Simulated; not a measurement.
Rf11+, 93 electrons, occupied as [Rn] 5f7. Calculated with a radial shooting solver on a logarithmic mesh with Libxc functionals: Dirac Kohn-Sham, PBE, spin-unpolarised, spherical densities, finite nucleus; open shells fill j = l - 1/2 first; Fermi nuclear charge, rms radius 5.95 fm (estimated from 0.836 A^(1/3) + 0.57 fm).

Radial electron density D(r) = 4 pi r^2 rho(r):

r (bohr)  D(r) (e/bohr)
0.002064          96.46
0.002753          121.9
0.003672          147.0
0.004936          167.1
0.006584          175.6
0.008781          170.5
0.01181           156.8
0.01575           150.7
0.02117           167.2
0.02824           197.2
0.03766           206.0
0.05063           180.6
0.06753           173.3
0.09007           203.4
0.1211            187.9
0.1615            139.2
0.2154            152.8
0.2896            136.2
0.3863            73.45
0.5152            58.13
0.6927            45.59
0.9239            26.17
1.232             13.24
1.657             3.488
2.21             0.3304
2.947          0.007544

D(r) has 4 maxima, at r = 0.00680, 0.0348, 0.0992, 0.239 bohr, and minima at 0.0151, 0.0614, 0.172 bohr, inside which lie 2.17, 10.72, 30.21 electrons.

Time and hardware: the run behind this took 0.18 s of wall time on one thread (processor not recorded).
